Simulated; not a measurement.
Consider the redistribution: `C[O][In]([OH])[F]` + `[NH2][SbH][CH2]S` → `C[O][In]([F])[SH]` + `[NH2][SbH][CH2]O`.

Gas-phase electronic energies from the program, PBE0-D4/def2-TZVP geometries. CBS: MP2 limit from def2 TZ/QZ plus the TZ coupled-cluster correction, frozen cores. Functionals use def2-TZVPP. B3LYP here is the variant with VWN-RPA as its local correlation; programs differ in this. Elements past krypton have def2 core potentials. For In, Sb outer-core shells are correlated without core-valence functions, which leaves a few kJ/mol of doubt a bond. Each species was taken in one conformer, which may not be the lowest.

| level | ΔE (kcal/mol) | difference from CCSD(T)/CBS |
| --- | --- | --- |
| PBE-D4 | -4.8 | -1.5 |
| ωB97X-V | -5.0 | -1.7 |
| B2PLYP | -4.5 | -1.2 |
| PBE | -5.2 | -1.9 |
| B3LYP | -6.1 | -2.8 |
| SCS-MP2/def2-TZVPP | -2.9 | 0.4 |
| CCSD/def2-TZVPP | -5.1 | -1.8 |
| MP2/def2-QZVPP | -1.8 | 1.5 |
| SCS-MP2/def2-QZVPP | -2.2 | 1.1 |
| MP2/CBS(def2) | -1.5 | 1.8 |
| CCSD(T)/CBS | -3.3 | 0 |

Largest T1 diagnostic among the species: 0.017.

In def2-TZVPP, CCSD(T) changes the Hartree–Fock value by +3.6 kcal/mol (the triples alone add +0.7 kcal/mol) and MP2 changes it by +5.4 kcal/mol. The D4 term adds +0.7 kcal/mol with B3LYP and +0.4 kcal/mol with PBE0; it sums over pairs of atoms, weighted by their polarisabilities, and B3LYP, whose exchange is more repulsive, gets the larger term.

CCSD(T)/CBS has its own doubt, a few kJ/mol and more with outer-core shells, so smaller differences from it don't rank the levels.

Wall-clock times of runs on species here (9 to 10 atoms): PBE-D4/def2-TZVPP single point (4 runs), 1.9 to 2.8 s each; wB97X-V/def2-TZVPP single point (4 runs), 6 to 8 s each; PBE0-D4/def2-TZVP relaxation (4 runs), 27 s to 1.8 min each; CCSD(T)/def2-TZVPP single point (4 runs), 2.1 to 4.3 min each. They ran on 4 threads of various AMD EPYC, Arm Neoverse and Intel Xeon processors. The hosts were shared, and the program was a development build.
